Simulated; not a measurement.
V(CH2)F3 (CH₂F₃V): single points at one geometry.

```yaml
crystal:
  periodic: [false, false, false]
  atoms:
    - {symbol: V, position_ang: [0.031438, 0.059240, -0.704908]}
    - {symbol: C, position_ang: [0.028304, 0.042185, 1.061820]}
    - {symbol: H, position_ang: [-0.816953, 0.463898, 1.626740]}
    - {symbol: H, position_ang: [0.826033, -0.469241, 1.621701]}
    - {symbol: F, position_ang: [1.654984, -0.098147, -1.196350]}
    - {symbol: F, position_ang: [-0.933403, 1.378188, -1.186613]}
    - {symbol: F, position_ang: [-0.790402, -1.376114, -1.222380]}
basis:
  gaussian: {orbitals: def2-TZVPD, initial_orbitals: start.molden}
hamiltonian: {xc: pbe, dispersion: d4}
scf: {omitted_lower_state_checks: [starts]}
output: {orbitals: {seedname: orbitals}}
```

The file start.molden holds the orbitals of an earlier run on this structure, at another level or in another basis.

```sh
$ dft run in.yaml --threads 4 --pin off --events-out ev --progress --plain --max-ram 3916MiB
```

Shortened log:

```
Functional definition: PBE
1320 factors; their error is unknown
mean field evaluation 1: about -34900.6496 eV, gradient 1.6e1 eV
mean field evaluation 2: about -34901.0092 eV, gradient 5.3e-1 eV
mean field evaluation 4: about -34900.9970 eV, gradient 2.5e-1 eV
mean field evaluation 8: about -34900.9971 eV, gradient 1.5e-5 eV
mean field -34900.99712075 eV, -1282.5879874422 hartree, gradient 1.5e-5 eV, S^2 0.000000; 0 other end points of the search recorded, 0 dependent functions left out
reference -34900.99718648 eV, -1282.5879898574 hartree; 29, 29 occupied and 194, 194 virtual orbitals, 1320 factors
Total energy: -34901.12011953 eV, -1282.5925075639 hartree
Checks for a lower state left out: starts
```

It took 2.6 s on 4 threads of Arm Neoverse V2 on a shared host.

The first input with `gaussian: {orbitals: STO-3G}`, `hamiltonian: {xc: hf}` (abridged; 0.2 s):

```
Functional definition: HF
mean field evaluation 16: about -34447.9612 eV, gradient 1.4e-5 eV
mean field -34447.96123365 eV, -1265.9392256700 hartree, gradient 1.4e-5 eV, S^2 0.000000
Total energy: -34447.96123365 eV, -1265.9392256700 hartree
Checks for a lower state left out: starts
```

As the first input, with `gaussian: {orbitals: def2-TZVP, initial_orbitals: start.molden}`, `hamiltonian: {xc: {name: wB97X-V}}` (abridged; 7 s):

```
Functional definition: wB97X-V
mean field -34907.76644151 eV, -1282.8367553917 hartree, gradient 1.3e-5 eV, S^2 0.000000
Total energy: -34907.76643943 eV, -1282.8367553152 hartree
Checks for a lower state left out: starts
```

As the first input, with `gaussian: {orbitals: def2-TZVP, initial_orbitals: start.molden}`, `hamiltonian: {xc: {name: B2PLYP}}`, `output: {forces: true}` (abridged; 12 s):

```
Functional definition: B2PLYP
mean field -34891.45880413 eV, -1282.2374607714 hartree, gradient 1.5e-6 eV, S^2 0.000000; unrestricted orbitals would lower it
9 core orbitals not correlated: weight in the atoms' cores, before any rotation towards them, 1.000 or more for the frozen orbitals, at most 0.000 for the correlated occupied ones
second order -50.47254919 eV of doubles, -0.00000000 eV of singles
Total energy: -34905.08654389 eV, -1282.7382709704 hartree
Atom 0 force    -0.020540    -0.034702    -0.094846 eV/Å
Atom 1 force    -0.081814    -0.151242     1.221543 eV/Å
Atom 2 force     0.297986    -0.082815    -0.375904 eV/Å
Atom 3 force    -0.225493     0.214552    -0.374597 eV/Å
Atom 4 force     0.588508     0.004785    -0.135173 eV/Å
Atom 5 force    -0.295849     0.509413    -0.131821 eV/Å
Atom 6 force    -0.262798    -0.459992    -0.109202 eV/Å
Dipole moment:     0.077005     0.131688     0.320135 e Å
Checks for a lower state left out: starts
```

The first input with `gaussian: {orbitals: def2-TZVP, initial_orbitals: start.molden}`, `hamiltonian: {xc: {name: wB97M-V}}` (abridged; 8 s):

```
Functional definition: wB97M-V
mean field -34910.19324523 eV, -1282.9259387834 hartree, gradient 2.0e-5 eV, S^2 0.000000
Total energy: -34910.19329760 eV, -1282.9259407080 hartree
Checks for a lower state left out: starts
```

As the first input, with `hamiltonian: {xc: pbe0, dispersion: d4}` (abridged; 3.5 s):

```
Functional definition: PBE0
mean field -34899.99188987 eV, -1282.5510458887 hartree, gradient 1.1e-5 eV, S^2 0.000000
Total energy: -34900.09496384 eV, -1282.5548337870 hartree
Checks for a lower state left out: starts
```

The first input with `gaussian: {orbitals: def2-TZVP, initial_orbitals: start.molden}`, `hamiltonian: {xc: pbe0, dispersion: d4}` (abridged; 2.5 s):

```
Functional definition: PBE0
mean field -34899.88804478 eV, -1282.5472296518 hartree, gradient 1.4e-5 eV, S^2 0.000000
Total energy: -34899.99110061 eV, -1282.5510168839 hartree
Checks for a lower state left out: starts
```

Geometry: r2SCAN-D4/def2-SVP.

Correlated methods freeze 9 core orbitals; core or outer-core shells of V are correlated, in sets that lack core-valence functions. The restricted singlet is unstable towards broken spin symmetry at other levels; at PBE-D4/def2-TZVPD, ωB97X-V/def2-TZVP, ωB97M-V/def2-TZVP, PBE0-D4/def2-TZVPD and others this wasn't settled. The restricted singlet is unstable towards broken spin symmetry in Hartree–Fock (as tested in another run); at HF/STO-3G this wasn't settled. At B2PLYP/def2-TZVP the restricted singlet (for correlated methods, its reference) is unstable: a solution with broken spin symmetry lies lower. The geometry of the singlet was relaxed on an unsound state (restricted singlet, unstable towards broken spin symmetry at other levels and untested here).
